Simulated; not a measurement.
A geometry optimisation was started from the structure below. BH3N (intended: SMILES [BH]N), torsions set: H3-B1-N2-H4 = 180 deg.

```xyz
5

B      0.7982    -0.5174     0.0095
N     -0.4838    -0.0270     0.0000
H      1.7280     0.1964    -0.0222
H     -1.3192    -0.6037     0.0261
H     -0.7232     0.9516    -0.0133
```
Charge 0, spin multiplicity 2.

Calculation: PBE/def2-TZVP, unrestricted as run.

After 6 energy evaluations the energy has fallen by 0.60 kcal/mol and the intended bonds are there. The end point (Cs): minimum. The set torsions now read -180°.

Final geometry:
```xyz
5

B      0.7908    -0.5005     0.0049
N     -0.5042    -0.0220     0.0050
H      1.7821     0.1778    -0.0201
H     -1.3213    -0.6252     0.0266
H     -0.7474     0.9698    -0.0164
```

At the end point <S²> = 0.75. Bonds are judged by distance (1.2 times the sum of covalent radii, 1.32 for bridging hydrogen, 1.5 where pieces are held stiffly; atoms across a flat four-ring of two O, N, S or halogen bridges, and doubly bridged s-block atoms, are not joined).
